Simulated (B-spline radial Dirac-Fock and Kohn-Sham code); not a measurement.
## Photoelectron lines of Pa²⁺ at 1380 eV

System: protactinium as Pa²⁺ in the configuration [Rn] 5f2 6d1.

Input of the calculation (task.json; shells as n, l, electrons):

```json
{"items": [{
  "Z": 91,
  "q": 2,
  "cfg": [[1, 0, 2], [2, 0, 2], [2, 1, 6], [3, 0, 2], [3, 1, 6], [3, 2, 10], [4, 0, 2], [4, 1, 6], [4, 2, 10], [4, 3, 14], [5, 0, 2], [5, 1, 6], [5, 2, 10], [5, 3, 2], [6, 0, 2], [6, 1, 6], [6, 2, 1]],
  "A": 231,
  "rrms": 5.6995,
  "do": ["binding", "quiet", "photo"],
  "hv": [27.9, 41.5, 62.5, 67.7, 79.2, 130.0, 168.0, 224.0, 268.0, 453.0, 501.0, 1300.0, 1380.0, 1400.0, 2530.0, 5620.0, 9050.0, 10600.0, 17500.0, 34100.0, 36300.0, 51000.0, 75700.0, 135000.0]
}]}
```

Launch: `python xray_run.py task.json out`

Calculated with a radial finite-basis atomic code, using Dirac-Hartree-Slater photoionisation with all multipoles and Dirac-Fock thresholds. The asymmetry parameter β is from the dipole term alone. Kinetic energies are from the vacuum level. Open shells are spread statistically over j, without multiplet splitting.

The last column is dσ/dΩ = σ/(4π) · [1 − (β/2) P₂(cos θ)] at θ = 90° from the beam of unpolarised light.

```tsv
subshell	electrons	binding (eV)	kinetic (eV)	σ (kb)	β	dσ/dΩ (kb/sr)
N2 (4p1/2)	2	1248.0	132.0	24.8	0.04	2.00
N3 (4p3/2)	4	1030.8	349.2	118	0.66	11.0
N4 (4d3/2)	4	770.5	609.5	168	0.54	15.1
N5 (4d5/2)	6	730.4	649.6	257	0.85	24.8
N6 (4f5/2)	6	386.4	993.6	332	0.90	32.3
N7 (4f7/2)	8	376.4	1003.6	?	?	?
O1 (5s)	2	331.4	1048.6	11.3	1.65	1.27
O2 (5p1/2)	2	266.8	1113.2	9.99	1.34	1.06
O3 (5p3/2)	4	216.9	1163.1	33.0	1.29	3.47
O4 (5d3/2)	4	119.3	1260.7	34.3	1.04	3.44
O5 (5d5/2)	6	111.8	1268.2	50.5	1.26	5.28
O6 (5f5/2)	0.86	18.81	1361.2	3.39	1.06	0.341
O7 (5f7/2)	1.14	18.20	1361.8	4.24	1.07	0.427
P1 (6s)	2	66.47	1313.5	2.47	1.68	0.279
P2 (6p1/2)	2	46.05	1333.9	1.92	1.44	0.208
P3 (6p3/2)	4	37.46	1342.5	5.61	1.36	0.598
P4 (6d3/2)	0.4	17.15	1362.9	0.315	1.09	0.0319
P5 (6d5/2)	0.6	16.77	1363.2	0.446	1.30	0.0470
```

Question: What are σ and β for N7 (4f7/2)?

Answer: σ = 424 kb, the largest of all subshells and 29 % of the total, and β = 0.92, which gives dσ/dΩ = 41.5 kb/sr.

Run: 15 s of CPU time on 1 thread of Neoverse-N1 (shared host), peak memory 0.53 GiB.
